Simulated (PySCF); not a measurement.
CH10FNSi3, SMILES F[SiH2]C[SiH2]N[SiH3]. Atoms are numbered in the order given.

```xyz
16

F      2.8694    -0.4437    -1.2418
Si     2.6079    -0.0529     0.3239
C      0.9127     0.7082     0.4519
Si    -0.3743    -0.0808    -0.6854
N     -2.0091     0.4325    -0.3487
Si    -3.1040    -0.1630     0.8676
H      2.6865    -1.3118     1.1171
H      3.6936     0.8823     0.7346
H      0.9616     1.7910     0.2382
H      0.5639     0.6042     1.4968
H     -0.0668     0.2937    -2.0955
H     -0.3039    -1.5615    -0.5029
H     -2.3248     1.2439    -0.8779
H     -2.4867    -1.3968     1.4362
H     -4.4450    -0.4878     0.2909
H     -3.3300     0.8123     1.9826
```

Geometry optimised at r2SCAN-D4/def2-SVP. This is a generated structure with no PubChem entry under its InChIKey; it may be hypothetical. Other conformers were not sampled.

Computed with HF/def2-TZVP (PySCF).

Atomic charges (e):

| atom | meta-Löwdin | Mulliken |
|---|---|---|
| F1 | -0.57 | -0.44 |
| Si2 | 1.12 | 0.71 |
| C3 | -0.75 | -0.56 |
| Si4 | 0.92 | 0.52 |
| N5 | -0.88 | -0.74 |
| Si6 | 0.79 | 0.43 |
| H7 | -0.16 | -0.06 |
| H8 | -0.15 | -0.06 |
| H9 | 0.12 | 0.13 |
| H10 | 0.12 | 0.13 |
| H11 | -0.15 | -0.05 |
| H12 | -0.16 | -0.05 |
| H13 | 0.23 | 0.24 |
| H14 | -0.15 | -0.06 |
| H15 | -0.15 | -0.07 |
| H16 | -0.16 | -0.07 |

Computed Mayer and Wiberg (Löwdin basis) orders of the bonds:
| bond | Mayer | Wiberg |
|---|---|---|
| F1–Si2 | 0.91 | 1.57 |
| Si2–C3 | 1.00 | 1.19 |
| C3–Si4 | 0.92 | 1.13 |
| Si4–N5 | 1.03 | 1.36 |
| N5–Si6 | 1.04 | 1.41 |
| Si2–H7 | 0.97 | 0.94 |
| Si2–H8 | 0.98 | 0.94 |
| C3–H9 | 0.94 | 0.85 |
| C3–H10 | 0.93 | 0.84 |
| Si4–H11 | 0.99 | 0.92 |
| Si4–H12 | 0.99 | 0.92 |
| N5–H13 | 0.90 | 0.89 |
| Si6–H14 | 0.97 | 0.95 |
| Si6–H15 | 0.97 | 0.97 |
| Si6–H16 | 0.97 | 0.97 |
